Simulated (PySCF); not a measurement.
**Atomic charges against the basis set**

Compound: C2H9NSSi.
Atom-mapped SMILES: `[CH3:1][NH:2][SiH2:3][S:4][CH3:5]` (hydrogens: H6, H7, H8 on C1; H9 on N2; H10, H11 on Si3; H12, H13, H14 on C5)

PBE0 throughout (PySCF), one geometry, spherical d and f functions. Isolated species at its PBE0-D3(BJ)/def2-SVP geometry (one conformer only). Atoms taken as equivalent share a column and are averaged. The first 7 of 9 kinds of atom are listed.

Mulliken charges (e):

```csv
basis,functions,C1,N2,Si3,S4,C5,H6/H7/H8,H9
STO-3G,42,-0.149,-0.503,+0.623,-0.046,-0.318,+0.074,+0.170
6-31G,71,-0.295,-0.903,+0.785,-0.106,-0.750,+0.170,+0.344
pcSseg-0,71,-0.387,-1.038,+0.858,-0.254,-0.901,+0.225,+0.339
6-31G*,96,-0.361,-0.728,+0.562,-0.149,-0.692,+0.176,+0.352
cc-pVDZ,123,+0.015,-0.346,+0.365,-0.205,-0.195,+0.045,+0.110
def2-SVP,123,+0.058,-0.473,+0.521,-0.288,-0.178,+0.041,+0.147
aug-cc-pVDZ,204,+0.796,-0.287,+0.035,-0.177,+0.315,-0.204,-0.158
"6-311+G(2d,p)",205,-0.354,-0.655,+0.594,-0.071,-0.565,+0.140,+0.230
def2-TZVP,221,-0.265,-0.433,+0.299,-0.216,-0.349,+0.124,+0.220
IGLO-III,283,-0.331,-0.449,+0.945,-0.274,-0.522,+0.116,+0.176
cc-pVTZ,284,-0.197,-0.258,+0.266,-0.197,-0.286,+0.094,+0.137
pcSseg-2,320,+0.109,-0.596,+0.648,-0.229,-0.115,+0.030,+0.163
```

IAO charges (e):

```
        basis  functions      C1      N2     Si3      S4      C5  H6/H7/H8      H9
       STO-3G         42  -0.311  -0.557  +0.710  -0.062  -0.488    +0.124  +0.193
        6-31G         71  -0.315  -0.639  +0.647  -0.176  -0.514    +0.142  +0.265
     pcSseg-0         71  -0.299  -0.635  +0.654  -0.182  -0.507    +0.137  +0.256
       6-31G*         96  -0.289  -0.668  +0.777  -0.185  -0.496    +0.134  +0.259
      cc-pVDZ        123  -0.287  -0.662  +0.772  -0.181  -0.492    +0.133  +0.259
     def2-SVP        123  -0.279  -0.658  +0.786  -0.179  -0.483    +0.130  +0.255
  aug-cc-pVDZ        204  -0.298  -0.679  +0.778  -0.188  -0.499    +0.138  +0.267
6-311+G(2d,p)        205  -0.300  -0.691  +0.808  -0.185  -0.507    +0.139  +0.267
    def2-TZVP        221  -0.298  -0.691  +0.819  -0.184  -0.510    +0.138  +0.266
     IGLO-III        283  -0.301  -0.693  +0.813  -0.178  -0.511    +0.138  +0.268
      cc-pVTZ        284  -0.300  -0.687  +0.807  -0.186  -0.508    +0.138  +0.266
     pcSseg-2        320  -0.299  -0.693  +0.815  -0.184  -0.509    +0.138  +0.267
```

Hirshfeld charges (e):

| basis | functions | C1 | N2 | Si3 | S4 | C5 | H6/H7/H8 | H9 |
| --- | --- | --- | --- | --- | --- | --- | --- | --- |
| STO-3G | 42 | +0.019 | -0.280 | +0.424 | -0.102 | -0.048 | +0.010 | +0.089 |
| 6-31G | 71 | -0.046 | -0.249 | +0.322 | -0.143 | -0.097 | +0.037 | +0.117 |
| pcSseg-0 | 71 | -0.054 | -0.234 | +0.346 | -0.120 | -0.106 | +0.035 | +0.112 |
| 6-31G* | 96 | -0.047 | -0.235 | +0.300 | -0.140 | -0.092 | +0.037 | +0.122 |
| cc-pVDZ | 123 | -0.060 | -0.224 | +0.315 | -0.105 | -0.111 | +0.037 | +0.118 |
| def2-SVP | 123 | -0.063 | -0.227 | +0.318 | -0.095 | -0.115 | +0.037 | +0.118 |
| aug-cc-pVDZ | 204 | -0.073 | -0.248 | +0.328 | -0.095 | -0.129 | +0.041 | +0.118 |
| 6-311+G(2d,p) | 205 | -0.066 | -0.247 | +0.325 | -0.098 | -0.122 | +0.040 | +0.118 |
| def2-TZVP | 221 | -0.069 | -0.242 | +0.319 | -0.098 | -0.123 | +0.040 | +0.121 |
| IGLO-III | 283 | -0.074 | -0.245 | +0.320 | -0.080 | -0.131 | +0.040 | +0.118 |
| cc-pVTZ | 284 | -0.069 | -0.239 | +0.320 | -0.100 | -0.123 | +0.040 | +0.120 |
| pcSseg-2 | 320 | -0.074 | -0.247 | +0.329 | -0.096 | -0.129 | +0.041 | +0.119 |

Some averages cover members that differ in this geometry, most widely: H6/H7/H8, Mulliken in aug-cc-pVDZ -0.257 to -0.160 e.

Which scheme is steadiest as the basis changes?

Largest range over the bases for any column: Hirshfeld 0.12 e, IAO 0.17 e, Mulliken 1.22 e. Hirshfeld charges move least and Mulliken charges most, counted in e. Without the minimal STO-3G basis the ranges are Hirshfeld 0.06, IAO 0.17, Mulliken 1.22 e.

How much do the charges still move between the two largest bases, cc-pVTZ and pcSseg-2?

At most, over all atoms: Mulliken 0.382 e, IAO 0.008 e, Hirshfeld 0.009 e.

What do the same runs give for the total energy, the frontier levels and the dipole moment?

| basis | energy (Eh) | HOMO (eV) | LUMO (eV) | μ (D) |
| --- | --- | --- | --- | --- |
| STO-3G | -814.2614 | -3.21 | 6.31 | 1.21 |
| 6-31G | -823.5299 | -6.61 | 0.98 | 2.86 |
| pcSseg-0 | -822.5417 | -6.78 | 1.06 | 3.00 |
| 6-31G* | -823.6329 | -6.65 | 1.06 | 2.60 |
| cc-pVDZ | -823.6779 | -6.62 | 1.07 | 2.36 |
| def2-SVP | -823.3620 | -6.66 | 1.11 | 2.38 |
| aug-cc-pVDZ | -823.6927 | -6.76 | -0.21 | 2.31 |
| 6-311+G(2d,p) | -823.7410 | -6.77 | -0.01 | 2.32 |
| def2-TZVP | -823.7554 | -6.76 | 0.56 | 2.31 |
| IGLO-III | -823.7561 | -6.72 | 0.37 | 2.19 |
| cc-pVTZ | -823.7590 | -6.75 | 0.63 | 2.32 |
| pcSseg-2 | -823.7711 | -6.81 | 0.25 | 2.36 |

The dipole is fixed by the density alone, so its range of 1.79 D shows that the density itself changes with the basis, not only its division among atoms.

Timing: 12 timed runs behind this (inputs of 14 atoms) took 3.5 s to 1.7 min of wall time each (median 34 s), on one thread of Arm Neoverse N1 or Arm Neoverse V1. For example: PBE0/STO-3G NMR shielding, 3.5 s; PBE0/pcSseg-0 NMR shielding, 12 s; PBE0/def2-SVP NMR shielding, 20 s; PBE0/aug-cc-pVDZ NMR shielding, 49 s; PBE0/IGLO-III NMR shielding, 72 s; PBE0/pcSseg-2 NMR shielding, 1.7 min. This isn't a like-for-like benchmark. The hosts were shared with other jobs.
